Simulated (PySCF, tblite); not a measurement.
Isomers of C5H12O2Si2, one GFN2-xTB conformer each. Single-point energies are computed at PBE0/pcSseg-1 (PySCF, gas phase, no added dispersion term), electronic only.

Question: Rank them by PBE0/pcSseg-1 energy, lowest first (kcal/mol).
A. `[CH3:1][CH2:2][C:3]1=[C:4]([O:5][CH3:6])[SiH2:7][SiH2:8][O:9]1` with C1–C2–C3–C4 -98°, C3–C4–O5–C6 -163°
B. `[CH3:1][CH2:2][Si@H:3]1[SiH2:4][O:5][CH:6]=[C:7]1[O:8][CH3:9]` with C1–C2–Si3–Si4 84°, C6–C7–O8–C9 -1°
C. `[O:1]=[C:2]1[CH2:3][O:4][CH2:5][C@H:6]([CH2:7][SiH3:8])[SiH2:9]1` with C5–C6–C7–Si8 171°, O1–C2–C3–O4 155°, C2–C3–O4–C5 64°, C3–O4–C5–C6 -83°, O4–C5–C6–C7 -176°
D. `[CH3:1][CH2:2][C@H:3]1[SiH2:4][O:5][CH2:6][C:7](=[O:8])[SiH2:9]1` with C1–C2–C3–Si4 177°, C2–C3–Si4–O5 133°, C3–Si4–O5–C6 50°, Si4–O5–C6–C7 -55°, O5–C6–C7–O8 178°
E. `[CH3:1][CH2:2][C@@H:3]1[CH2:4][O:5][SiH2:6][C:7](=[O:8])[SiH2:9]1` with C1–C2–C3–C4 -175°, C2–C3–C4–O5 171°, C3–C4–O5–Si6 71°, C4–O5–Si6–C7 -45°, O5–Si6–C7–O8 -156°
F. `[CH2:1]=[CH:2][C@@:3]([CH:4]=[O:5])([CH2:6][SiH3:7])[O:8][SiH3:9]` with C1–C2–C3–C4 120°, C2–C3–C4–O5 -110°, C2–C3–C6–Si7 169°, C2–C3–O8–Si9 96°
G. `[O:1]=[C:2](/[CH:3]=[CH:4]/[O:5][SiH3:6])[CH2:7][CH2:8][SiH3:9]` with O1–C2–C3–C4 1°, C3–C4–O5–Si6 170°, O1–C2–C7–C8 -20°, C2–C7–C8–Si9 44°
H. `[CH2:1]=[C:2]([CH3:3])[Si@@H:4]1[CH2:5][C@@H:6]1[SiH:7]([OH:8])[OH:9]` with C1–C2–Si4–C5 -174°, C5–C6–Si7–O8 -174°, C6–Si7–O8–H -54°, C6–Si7–O9–H -137°

Answer: H (0.0), D (16.5), E (27.8), B (34.0), G (34.0), A (35.7), F (48.0), C (50.7).

As drawn, the lowest has a three-membered ring, an O–H bond and an Si–O bond, which the highest lacks; the highest has a C=O bond, which the lowest lacks. Neighbours under 2.5 kcal/mol apart (CC[Si@H]1[SiH2]OC=C1OC and O=C(/C=C/O[SiH3])CC[SiH3]; O=C(/C=C/O[SiH3])CC[SiH3] and CCC1=C(OC)[SiH2][SiH2]O1) can change places with a better method, another conformer or zero-point energy. GFN2-xTB itself gives, in the same order: 15.3, 4.5, 10.9, 14.5, 0.0, 4.7, 13.3, 40.1. GFN2-xTB puts O=C(/C=C/O[SiH3])CC[SiH3] lowest instead; measured from each level's own lowest isomer, the values differ by up to 34.7 kcal/mol (C=C[C@@](C=O)(C[SiH3])O[SiH3]: 13.3 against 48.0).

Question: Which frontier levels, dipoles and rotational constants go with these structures?

Answer: 
```csv
SMILES,"HOMO (eV, PBE0/pcSseg-1)",LUMO (eV),dipole (D),"A, B, C (MHz)"
C=C(C)[Si@@H]1C[C@@H]1[SiH](O)O,-6.53,-0.35,1.19,"1668, 761.9, 671.4"
CC[C@H]1[SiH2]OCC(=O)[SiH2]1,-6.74,-1.36,2.58,"1680, 912.4, 634.0"
CC[C@@H]1CO[SiH2]C(=O)[SiH2]1,-6.14,-1.78,3.08,"1862, 824.4, 601.7"
CC[Si@H]1[SiH2]OC=C1OC,-5.91,-0.25,0.98,"1337, 951.5, 592.1"
O=C(/C=C/O[SiH3])CC[SiH3],-7.30,-1.55,4.88,"4074, 363.6, 339.7"
CCC1=C(OC)[SiH2][SiH2]O1,-5.74,-0.32,1.57,"1253, 1160, 646.9"
C=C[C@@](C=O)(C[SiH3])O[SiH3],-7.59,-1.50,2.96,"1350, 1001, 821.4"
O=C1COC[C@H](C[SiH3])[SiH2]1,-6.64,-1.35,3.00,"2217, 658.7, 531.2"
```

Question: What happens when harmonic zero-point energies from GFN2-xTB frequencies are added?

Answer: 
```json
{"SMILES": "C=C(C)[Si@@H]1C[C@@H]1[SiH](O)O", "ZPE (kcal/mol)": "98.5", "electronic (kcal/mol)": "0.0", "with ZPE (kcal/mol)": "0.0"}
{"SMILES": "CC[C@H]1[SiH2]OCC(=O)[SiH2]1", "ZPE (kcal/mol)": "98.0", "electronic (kcal/mol)": "16.5", "with ZPE (kcal/mol)": "15.9"}
{"SMILES": "CC[C@@H]1CO[SiH2]C(=O)[SiH2]1", "ZPE (kcal/mol)": "98.4", "electronic (kcal/mol)": "27.8", "with ZPE (kcal/mol)": "27.6"}
{"SMILES": "CC[Si@H]1[SiH2]OC=C1OC", "ZPE (kcal/mol)": "98.7", "electronic (kcal/mol)": "34.0", "with ZPE (kcal/mol)": "34.1"}
{"SMILES": "O=C(/C=C/O[SiH3])CC[SiH3]", "ZPE (kcal/mol)": "93.7", "electronic (kcal/mol)": "34.0", "with ZPE (kcal/mol)": "29.2"}
{"SMILES": "CCC1=C(OC)[SiH2][SiH2]O1", "ZPE (kcal/mol)": "97.5", "electronic (kcal/mol)": "35.7", "with ZPE (kcal/mol)": "34.7"}
{"SMILES": "C=C[C@@](C=O)(C[SiH3])O[SiH3]", "ZPE (kcal/mol)": "92.6", "electronic (kcal/mol)": "48.0", "with ZPE (kcal/mol)": "42.0"}
{"SMILES": "O=C1COC[C@H](C[SiH3])[SiH2]1", "ZPE (kcal/mol)": "95.8", "electronic (kcal/mol)": "50.7", "with ZPE (kcal/mol)": "48.0"}
```

The zero-point energies span 6.1 kcal/mol. The lowest isomer stays, but the order above it changes.

Wall-clock times with 21 atoms in the input: PBE0/pcSseg-1 NMR shielding in PySCF (8 runs), 48 s to 1.9 min each. They ran on one thread of various Arm Neoverse processors. The hosts were shared with other jobs, which can slow a run.
